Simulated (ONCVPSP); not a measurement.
Pseudopotential generation for Ac (Z = 89): ONCV, LDA (Perdew-Zunger), scalar-relativistic.

The input file (ONCVPSP 4.0.1):

```
# ATOM AND REFERENCE CONFIGURATION
# atsym  z   nc   nv     iexc    psfile
  Ac 89.00   13    4        3      upf
#
#   n    l    f
    1    0    2.00
    2    0    2.00
    2    1    6.00
    3    0    2.00
    3    1    6.00
    3    2   10.00
    4    0    2.00
    4    1    6.00
    4    2   10.00
    4    3   14.00
    5    0    2.00
    5    1    6.00
    5    2   10.00
    6    0    2.00
    6    1    6.00
    6    2    1.00
    7    0    1.50
#
# PSEUDOPOTENTIAL AND OPTIMIZATION
# lmax
    3
#
#   l,   rc,      ep,       ncon, nbas, qcut
    0    3.10    0.00    4    8    3.00
    1    2.00    0.00    4    8    4.20
    2    4.00    0.00    4    9    3.20
    3    3.75    0.18    4    7    2.90
#
# LOCAL POTENTIAL
# lloc, lpopt,  rc(5),   dvloc0
    4    5    1.25    0.00
#
# VANDERBILT-KLEINMAN-BYLANDER PROJECTORs
# l, nproj, debl
    0    2    0.50
    1    2    0.80
    2    2    0.40
    3    3    0.90
#
# MODEL CORE CHARGE
# icmod, fcfact, rcfact
    0    0.00    0.00
#
# LOG DERIVATIVE ANALYSIS
# epsh1, epsh2, depsh
   -3.00    5.00    0.02
#
# OUTPUT GRID
# rlmax, drl
    6.00    0.01
#
# TEST CONFIGURATIONS
# ncnf
    4
# nvcnf
#   n    l    f
    4
    6    0    2.00
    6    1    6.00
    6    2    1.00
    7    0    2.00
#
    4
    6    0    2.00
    6    1    6.00
    6    2    1.00
    7    0    1.00
#
    4
    6    0    2.00
    6    1    6.00
    6    2    1.00
    7    0    0.00
#
    5
    6    0    2.00
    6    1    6.00
    6    2    1.00
    7    0    1.00
    7    1    1.00
#
```

Command:

```bash
oncvpsp.x < Ac.dat > Ac.out
```

Output (shortened: citation, most of the input echo, consistency checks and plot data are left out):

```
ONCVPSP  (Optimized Norm-Conservinng Vanderbilt PSeudopotential)
scalar-relativistic version 4.0.1

#   n    l    f        energy (Ha)
    1    0    2.00    -3.9338996E+03
    2    0    2.00    -7.2635711E+02
    2    1    6.00    -6.0992490E+02
    3    0    2.00    -1.8119454E+02
    3    1    6.00    -1.4860811E+02
    3    2   10.00    -1.1891957E+02
    4    0    2.00    -4.5067220E+01
    4    1    6.00    -3.4412109E+01
    4    2   10.00    -2.3218612E+01
    4    3   14.00    -1.1167168E+01
    5    0    2.00    -9.7635974E+00
    5    1    6.00    -6.5381459E+00
    5    2   10.00    -3.0495455E+00
    6    0    2.00    -1.6029221E+00
    6    1    6.00    -8.4623560E-01
    6    2    1.00    -1.8040822E-01
    7    0    1.50    -2.3652174E-01

Reference configufation results
  iterations    22
  all-electron total energy (Ha)   -2.56907276D+04

Begin loop to  construct optimized pseudo wave functions
and semi-local pseudopoentials for all angular momenta

Calculating optimized projector #   1

 for l=   0

    Fraction of norm inside rc  0.991374
    Optimizing pswf for qcut=   3.00 a_B^-1,  ecut=   4.49 Ha
    Residual kinetic energy error=  1.09D-05 Ha

    Energy error per electron        Cutoff
         Ha          eV             Ha
         0.01000     0.27211        2.03
         0.00100     0.02721        2.71
         0.00010     0.00272        3.52
         0.00001     0.00027        5.80

Calculating optimized projector #   2

 for l=   0

    Fraction of norm inside rc  0.215681
    Optimizing pswf for qcut=   3.00 a_B^-1,  ecut=   4.49 Ha
    Residual kinetic energy error=  2.41D-04 Ha

    Energy error per electron        Cutoff
         Ha          eV             Ha
         0.01000     0.27211        1.70
         0.00100     0.02721        2.67
         0.00010     0.00272        8.38
         0.00001     0.00027       22.81

WARNING wellstate: negative energy specified for n= 7 l=  1
WARNING scattering state with energy  0.25000000
WARNING will be used for the first projector

   Wellstate for l =  1  n =  7
     eigenvalue =   0.2500
     asymptotic potential =   0.7500
     half-point radius =  4.1032

Calculating optimized projector #   1

 for l=   1

    Fraction of norm inside rc  0.558831
    Optimizing pswf for qcut=   4.21 a_B^-1,  ecut=   8.84 Ha
    Residual kinetic energy error=  2.72D-03 Ha

    Energy error per electron        Cutoff
         Ha          eV             Ha
         0.01000     0.27211        6.72
         0.00100     0.02721       16.21
         0.00010     0.00272       47.17
         0.00001     0.00027       54.83

Calculating optimized projector #   2

 for l=   1

    Fraction of norm inside rc  0.137364
    Optimizing pswf for qcut=   4.21 a_B^-1,  ecut=   8.84 Ha
    Residual kinetic energy error=  2.11D-03 Ha

    Energy error per electron        Cutoff
         Ha          eV             Ha
         0.01000     0.27211        6.29
         0.00100     0.02721       10.00
         0.00010     0.00272       30.10
         0.00001     0.00027       65.62

   Wellstate for l =  2  n =  7
     eigenvalue =   0.2196
     asymptotic potential =   0.7196
     half-point radius =  6.6006

Calculating optimized projector #   1

 for l=   2

    Fraction of norm inside rc  0.736938
    Optimizing pswf for qcut=   3.20 a_B^-1,  ecut=   5.12 Ha
    Residual kinetic energy error=  5.56D-06 Ha

    Energy error per electron        Cutoff
         Ha          eV             Ha
         0.01000     0.27211        2.53
         0.00100     0.02721        3.48
         0.00010     0.00272        4.26
         0.00001     0.00027        5.45

Calculating optimized projector #   2

 for l=   2

    Fraction of norm inside rc  0.266835
    Optimizing pswf for qcut=   3.20 a_B^-1,  ecut=   5.12 Ha
    Residual kinetic energy error=  1.10D-05 Ha

    Energy error per electron        Cutoff
         Ha          eV             Ha
         0.01000     0.27211        2.87
         0.00100     0.02721        3.76
         0.00010     0.00272        4.64
         0.00001     0.00027        5.64

WARNING wellstate: localized bound state found for n= 5 l= 3
WARNING this state with energy -0.10418231
WARNING will be used for the first projector

   Wellstate for l =  3  n =  7
     eigenvalue =   0.7958
     asymptotic potential =   1.2958
     half-point radius =  6.2996

   Wellstate for l =  3  n =  8
     eigenvalue =   1.6958
     asymptotic potential =   2.1958
     half-point radius =  5.9258

Calculating optimized projector #   1

 for l=   3

    Fraction of norm inside rc  0.917963
    Optimizing pswf for qcut=   2.90 a_B^-1,  ecut=   4.21 Ha
    Residual kinetic energy error=  6.59D-02 Ha

    Energy error per electron        Cutoff
         Ha          eV             Ha
         0.01000     0.27211       11.05
         0.00100     0.02721       14.31
         0.00010     0.00272       19.12
         0.00001     0.00027       28.97

Calculating optimized projector #   2

 for l=   3

    Fraction of norm inside rc  0.394296
    Optimizing pswf for qcut=   2.90 a_B^-1,  ecut=   4.21 Ha
    Residual kinetic energy error=  3.57D-01 Ha

    Energy error per electron        Cutoff
         Ha          eV             Ha
         0.01000     0.27211       15.70
         0.00100     0.02721       19.04
         0.00010     0.00272       22.43
         0.00001     0.00027       31.01

Calculating optimized projector #   3

 for l=   3

    Fraction of norm inside rc  0.276763
    Optimizing pswf for qcut=   2.90 a_B^-1,  ecut=   4.21 Ha
    Residual kinetic energy error=  9.71D-01 Ha

    Energy error per electron        Cutoff
         Ha          eV             Ha
         0.01000     0.27211        9.38
         0.00100     0.02721       21.47
         0.00010     0.00272       26.48
         0.00001     0.00027       36.67

Construct Vanderbilt / Kleinmman-Bylander projectors

B matrix Hermiticity error, ll=   0
   1   2    1.2134E-04

  Orthonormal projector coefficients  1.1027E+01  9.8339E-01

B matrix Hermiticity error, ll=   1
   1   2    1.1865E-04

  Orthonormal projector coefficients  9.2735E+00  1.2513E+00

B matrix Hermiticity error, ll=   2
   1   2    2.0446E-05

  Orthonormal projector coefficients  6.7208E+00  6.9734E-01

B matrix Hermiticity error, ll=   3
   1   2   -7.7673E-05
   1   3    1.4487E-04
   2   3    6.4416E-05

  Orthonormal projector coefficients  5.5086E+00 -3.4301E+00 -1.8895E+00

Pseudoatom total energy  -29.813562

Diagnostic tests using Vanderbilt-Kleinman-Bylander pseudopotentials
  1 or more projectors used as specified by nproj input data

   l    rcore       rmatch      e in        delta e   norm test  slope test

   0   3.1168462   3.2114804  -1.6029221   0.0000004   1.0001396   1.0001279
   0   3.1168462   3.2114804  -0.2365217   0.0000001   1.0000167   1.0000121

   1   2.0020033   2.0627885  -0.8462356  -0.0000069   1.0000320   1.0000413
   1   2.0020033   2.0627885   0.2500000   0.0000038   1.0001689   1.0001689

   2   4.0071035   4.1287678  -0.1804082  -0.0000001   1.0000256   1.0000280
   2   4.0071035   4.1287678   0.2195918   0.0000009   1.0000874   1.0000874

   3   3.7519131   3.8658293  -0.1041823  -0.0000010   1.0000396   1.0000341
   3   3.7519131   3.8658293   0.7958177   0.0000020   1.0000991   1.0000991
   3   3.7519131   3.8658293   1.6958177   0.0000117   1.0001005   1.0001005

 Testing for bound ghosts
   n   l    E NL Schr. Eq   E Basis Diag.   E Cutoff

       0                       -4.681532     27.41  WARNING - GHOST(-)
   1   0       -1.602922       -1.602909     27.41
   2   0       -0.236522       -0.234843     27.41

   2   1       -0.846242       -0.845992     75.34

   3   2       -0.180408       -0.180359     27.62

   4   3       -0.104183       -0.104108     27.66

 Testing for highly-localized positive-energy ghosts
       l    <radius>/rc     E Basis Diag.   E Cutoff

       1        0.266359       -0.466147     75.34  WARNING - GHOST(+)

       2        0.468133        3.325991     27.62  WARNING - GHOST(+)

Test configuration 0

   n   l     f        eae           eps        diff
   1   0  2.0000-3933.89958057
   2   0  2.0000 -726.35711426
   2   1  6.0000 -609.92490421
   3   0  2.0000 -181.19453843
   3   1  6.0000 -148.60811397
   3   2 10.0000 -118.91957240
   4   0  2.0000  -45.06721968
   4   1  6.0000  -34.41210949
   4   2 10.0000  -23.21861195
   4   3 14.0000  -11.16716824
   5   0  2.0000   -9.76359739
   5   1  6.0000   -6.53814592
   5   2 10.0000   -3.04954553
   6   0  2.0000   -1.60292211   -1.60292170    4.13D-07
   6   1  6.0000   -0.84623560   -0.84624247   -6.87D-06
   6   2  1.0000   -0.18040822   -0.18040834   -1.23D-07
   7   0  1.5000   -0.23652174   -0.23652162    1.22D-07

    Total energies and differences
      AE_ref= -2.56907276D+04  AE_tst= -2.56907276D+04  dif=  0.00D+00
      PS_ref= -2.98135615D+01  PS_tst= -2.98135615D+01  dif= -1.42D-14
      PSP excitation error=  1.42D-14

Test configuration 1

   n   l     f        eae           eps        diff
   1   0  2.0000-3933.79586129
   2   0  2.0000 -726.25364022
   2   1  6.0000 -609.82143091
   3   0  2.0000 -181.09104495
   3   1  6.0000 -148.50462126
   3   2 10.0000 -118.81609586
   4   0  2.0000  -44.96373225
   4   1  6.0000  -34.30862760
   4   2 10.0000  -23.11513889
   4   3 14.0000  -11.06369570
   5   0  2.0000   -9.66023960
   5   1  6.0000   -6.43483514
   5   2 10.0000   -2.94634877
   6   0  2.0000   -1.50020180   -1.49941878    7.83D-04
   6   1  6.0000   -0.74411675   -0.74402024    9.65D-05
   6   2  1.0000   -0.08738425   -0.08744990   -6.56D-05
   7   0  2.0000   -0.15031720   -0.15027470    4.25D-05

    Total energies and differences
      AE_ref= -2.56907276D+04  AE_tst= -2.56908241D+04  dif= -9.64D-02
      PS_ref= -2.98135615D+01  PS_tst= -2.99100003D+01  dif= -9.64D-02
      PSP excitation error=  1.51D-05

Test configuration 2

   n   l     f        eae           eps        diff
   1   0  2.0000-3934.01340536
   2   0  2.0000 -726.47065452
   2   1  6.0000 -610.03844214
   3   0  2.0000 -181.30808469
   3   1  6.0000 -148.72165845
   3   2 10.0000 -119.03310149
   4   0  2.0000  -45.18073622
   4   1  6.0000  -34.52561604
   4   2 10.0000  -23.33210607
   4   3 14.0000  -11.28066028
   5   0  2.0000   -9.87689402
   5   1  6.0000   -6.65136470
   5   2 10.0000   -3.16258744
   6   0  2.0000   -1.71513772   -1.71616502   -1.03D-03
   6   1  6.0000   -0.95738557   -0.95754684   -1.61D-04
   6   2  1.0000   -0.28091152   -0.28083341    7.81D-05
   7   0  1.0000   -0.32810337   -0.32819598   -9.26D-05

    Total energies and differences
      AE_ref= -2.56907276D+04  AE_tst= -2.56905867D+04  dif=  1.41D-01
      PS_ref= -2.98135615D+01  PS_tst= -2.96725758D+01  dif=  1.41D-01
      PSP excitation error= -5.73D-05

Test configuration 3

   n   l     f        eae           eps        diff
   1   0  2.0000-3934.26608567
   2   0  2.0000 -726.72260795
   2   1  6.0000 -610.29038618
   3   0  2.0000 -181.56001316
   3   1  6.0000 -148.97358037
   3   2 10.0000 -119.28499200
   4   0  2.0000  -45.43253377
   4   1  6.0000  -34.77737952
   4   2 10.0000  -23.58383254
   4   3 14.0000  -11.53237792
   5   0  2.0000  -10.12796390
   5   1  6.0000   -6.90218128
   5   2 10.0000   -3.41285140
   6   0  2.0000   -1.96264078   -1.96666043   -4.02D-03
   6   1  6.0000   -1.20124443   -1.20199058   -7.46D-04
   6   2  1.0000   -0.49836889   -0.49814261    2.26D-04

    Total energies and differences
      AE_ref= -2.56907276D+04  AE_tst= -2.56901631D+04  dif=  5.65D-01
      PS_ref= -2.98135615D+01  PS_tst= -2.92485866D+01  dif=  5.65D-01
      PSP excitation error= -4.42D-04

Test configuration 4

   n   l     f        eae           eps        diff
   1   0  2.0000-3933.84514846
   2   0  2.0000 -726.30275920
   2   1  6.0000 -609.87051877
   3   0  2.0000 -181.14027223
   3   1  6.0000 -148.55384338
   3   2 10.0000 -118.86530322
   4   0  2.0000  -45.01297796
   4   1  6.0000  -34.35786463
   4   2 10.0000  -23.16436595
   4   3 14.0000  -11.11292467
   5   0  2.0000   -9.70930375
   5   1  6.0000   -6.48382045
   5   2 10.0000   -2.99516341
   6   0  2.0000   -1.54832801   -1.54923585   -9.08D-04
   6   1  6.0000   -0.79089499   -0.79105747   -1.62D-04
   6   2  1.0000   -0.12283349   -0.12274870    8.48D-05
   7   0  1.0000   -0.17892519   -0.17899148   -6.63D-05
   7   1  1.0000   -0.06791264   -0.06791405   -1.41D-06

    Total energies and differences
      AE_ref= -2.56907276D+04  AE_tst= -2.56907166D+04  dif=  1.10D-02
      PS_ref= -2.98135615D+01  PS_tst= -2.98025576D+01  dif=  1.10D-02
      PSP excitation error=  3.73D-07
```

Note: ghosts flagged at negative energy: s at -127.4 eV, p at -12.7 eV; GHOST(+) flagged for d at 90.5 eV. A true bound ghost makes a file unfit for plane-wave use.

The run took about 4.9 s on one core of a shared server CPU.
